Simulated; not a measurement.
Input (wB97X-V/def2-TZVP):

Input:
```yaml
crystal:
  periodic: [false, false, false]
  atoms:
    - {symbol: Sr, position_ang: [-0.00000000, -0.00000000, -0.40177766]}
    - {symbol: F, position_ang: [0.00000000, 0.00000000, 1.69639455]}
basis:
  gaussian:
    orbitals: def2-TZVP
hamiltonian:
  xc: {name: wB97X-V}
magnetization: {spin_polarized: true, initial_magnetization: 1}
relax: {f_tol: 0.003, max_steps: 100}
```

End of the output:

```
mean field evaluation 4: about -3553.8299 eV, gradient 6.2e-1 eV
mean field evaluation 8: about -3553.8439 eV, gradient 6.3e-2 eV
mean field evaluation 16: about -3553.8536 eV, gradient 5.4e-5 eV
mean field -3553.85362286 eV, -130.6017117515 hartree, gradient 5.4e-5 eV, S^2 0.750258; 0 other end points of the search recorded, 0 dependent functions left out
the calculation of the forces begins
reference -3553.85362484 eV, -130.6017118244 hartree; 10, 9 occupied and 54, 55 virtual orbitals, 469 factors
relax step   1: F+E_penalty+E_count = -3553.85362286 eV  Δ(F+E_penalty+E_count) = +0.000e0 eV  max|allowed force component| = 1.148e-2 eV/Å  Δτ_max = 0.0000 Å  (33 SCF iters, accepted)
these checks for a lower state are left out or cut short: starts, cluster_reference, orbital_swaps, neighbouring_geometries, increment
integrals: 0.04 GiB planned
469 factors; their error is unknown
integrals: 0.07 GiB planned
176 factors; integrals over basis functions are off by at most 8.4e-6 eV
mean field: 0.33 GiB planned
mean field -3553.85362761 eV, -130.6017119262 hartree, gradient 1.8e-5 eV, S^2 0.750259; 0 other end points of the search recorded, 0 dependent functions left out
the calculation of the forces begins
reference -3553.85362959 eV, -130.6017119989 hartree; 10, 9 occupied and 54, 55 virtual orbitals, 469 factors
relax step   2: F+E_penalty+E_count = -3553.85362761 eV  Δ(F+E_penalty+E_count) = -4.753e-6 eV  max|allowed force component| = 1.504e-4 eV/Å  Δτ_max = 0.0004 Å  (28 SCF iters, accepted)
integrals: 0.04 GiB planned
469 factors; their error is unknown
integrals: 0.07 GiB planned
176 factors; integrals over basis functions are off by at most 8.4e-6 eV
mean field: 0.33 GiB planned
mean field evaluation 32: about -3553.8429 eV, gradient 1.4e-1 eV
mean field -3553.85362761 eV, -130.6017119262 hartree, gradient 1.8e-5 eV, S^2 0.750259; 1 other end points of the search recorded, 0 dependent functions left out
the calculation of the forces begins
reference -3553.85362959 eV, -130.6017119989 hartree; 10, 9 occupied and 54, 55 virtual orbitals, 469 factors
Total energy: -3553.85362959 eV, -130.6017119989 hartree
Atom 0 at    -0.000000     0.000000    -0.402197 Å, force    -0.000000    -0.000000     0.000150 eV/Å
Atom 1 at     0.000000    -0.000000     1.696814 Å, force     0.000000    -0.000000    -0.000150 eV/Å
Dipole moment:     0.000000     0.000000    -0.702149 e Å
```
